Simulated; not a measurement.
A set of 12 reactions (group exchange), with CCSD(T)/CBS values in kJ/mol:

```tsv
reaction	ΔE
`FCOCCCl` + `[NH2][GeH2][OH]` → `[NH2][GeH]([OH])[CH2]Cl` + `COCF`	-25.8
`OB(O)O[SiH3]` + `ClB1CC1` → `[SiH3]C1CB1Cl` + `OB(O)O`	71.2
`FCC([SiH3])Cl` + `[CH3][AlH][CH2]F` → `F[CH2][AlH][SiH3]` + `CC(Cl)CF`	8.3
`[SiH3]/C=C\CCl` + CH₄ → `CC/C=C/[SiH3]` + HCl	-21.5
`CSCS` + SiH₄ → `[SiH3]CS` + CH₃SH	-30.8
`C[C](=O)[SnH3]` + `FCC1=CC1` → `[SnH3][CH2]C1=CC1` + `CC(=O)F`	-114.1
`[BH2][AlH][SiH3]` + `C=C(F)Cl` → `F/C(Cl)=C\[SiH3]` + `[BH2][AlH2]`	3.7
`[CH3][Ga]([NH2])[Cl]` + `c1ccccc1` → `[CH3][Ga]([Cl])[c]1ccccc1` + NH₃	41.4
`CCNC(C)(C)C` + `CC(C)C=O` → `CC(C)C(=O)C(C)(C)C` + `CCN`	-50.1
`[OH][GaH][GaH2]` + `C/C(O)=C\C=S` → `[OH][GaH][CH]=S` + `C/C(O)=[CH]/[GaH2]`	29.7
`[AlH2][SiH3]` + `N[SiH]1C[SiH2]1` → `[AlH2][SiH2][SiH]1C[SiH2]1` + NH₃	-3.1
`OB(O)[Te]C(F)(F)F` + `CCN` → `NCB(O)O` + `C[Te]C(F)(F)F`	24.5
```

Program: an electronic-structure code. Geometries: PBE0-D4/def2-TZVP. ΔE: electronic, gas phase. CCSD(T)/CBS adds triple-zeta CCSD(T) − MP2 to the extrapolated MP2 energy (def2 sets, frozen cores). This one scheme is used for every species. Double bonds are as drawn, so ΔE can hold a change between cis and trans. Functionals use def2-TZVPP. B3LYP here is the variant with VWN-RPA as its local correlation; programs differ in this. Elements past krypton have def2 core potentials. For Ga, Ge, Sn, Te outer-core shells are correlated without core-valence functions, which leaves a few kJ/mol of doubt a bond. Scalar relativity is left out up to krypton. One conformer a species, not always the lowest. Close contacts that the SMILES don't draw, and that count in the energies: H···Al 1.99 Å in `[AlH2][SiH2][SiH]1C[SiH2]1`.

(1) Give the mean, mean absolute and largest difference (level minus CCSD(T)/CBS, kJ/mol) for: PBE-D4, PBE0-D4, B3LYP-D4, ωB97M-V, B2PLYP, PBE0, B3LYP, MP2/def2-TZVPP, CCSD/def2-TZVPP, CCSD(T)/def2-TZVPP, HF/def2-QZVPP, MP2/def2-QZVPP, HF/CBS(def2), MP2/CBS(def2). (Best estimate.)

The largest T1 diagnostic in the set is 0.017, for `C/C(O)=C\C=S` (customary mark 0.02).

CCSD(T)/CBS is a level of theory with its own doubt, and the functionals carry their triple-zeta basis error, so these figures describe this set and don't rank the functionals.

## Answers

(1) Computed: 
```json
{"level": "PBE-D4", "mean": "2.1", "mean absolute": "9.3", "largest": "31.0"}
{"level": "PBE0-D4", "mean": "1.2", "mean absolute": "6.7", "largest": "25.7"}
{"level": "B3LYP-D4", "mean": "4.9", "mean absolute": "5.0", "largest": "23.4"}
{"level": "ωB97M-V", "mean": "1.9", "mean absolute": "3.2", "largest": "8.5"}
{"level": "B2PLYP", "mean": "4.7", "mean absolute": "5.0", "largest": "17.7"}
{"level": "PBE0", "mean": "3.2", "mean absolute": "6.5", "largest": "26.9"}
{"level": "B3LYP", "mean": "8.2", "mean absolute": "8.6", "largest": "26.3"}
{"level": "MP2/def2-TZVPP", "mean": "-2.0", "mean absolute": "4.5", "largest": "-13.4"}
{"level": "CCSD/def2-TZVPP", "mean": "0.7", "mean absolute": "3.1", "largest": "12.4"}
{"level": "CCSD(T)/def2-TZVPP", "mean": "-0.5", "mean absolute": "1.3", "largest": "-2.7"}
{"level": "HF/def2-QZVPP", "mean": "9.8", "mean absolute": "13.0", "largest": "57.4"}
{"level": "MP2/def2-QZVPP", "mean": "-1.6", "mean absolute": "4.1", "largest": "-12.6"}
{"level": "HF/CBS(def2)", "mean": "9.8", "mean absolute": "13.0", "largest": "57.5"}
{"level": "MP2/CBS(def2)", "mean": "-1.5", "mean absolute": "4.1", "largest": "-12.1"}
```

Wall times of runs on species here (2 to 25 atoms): PBE-D4/def2-TZVPP single point (46 runs), 0.25 to 9.5 s each on 2 to 4 threads, plus one NVIDIA H100 GPU for 5 of the runs; B3LYP-D4/def2-TZVPP single point (46 runs), 0.25 to 10 s each on 2 to 4 threads, plus one NVIDIA H100 GPU for 5 of the runs; wB97M-V/def2-TZVPP single point (46 runs), 0.8 to 20 s each on 2 to 4 threads, plus one NVIDIA H100 GPU for 5 of the runs; CCSD(T)/def2-QZVPP single point (8 runs), 0.95 s to 3.7 min each on 2 to 4 threads, plus one NVIDIA H100 GPU for 2 of the runs; PBE0-D4/def2-TZVP relaxation (46 runs), 0.65 s to 1.8 min each on 2 to 4 threads, plus one NVIDIA H100 GPU for 6 of the runs; PBE0-D4/def2-TZVP vibrational analysis (30 runs), 1.5 s to 3.9 min each on 2 to 4 threads. They ran on various AMD EPYC, Arm Neoverse and Intel Xeon processors (where recorded). Some hosts and some GPUs were shared with other jobs. The program was a development build.
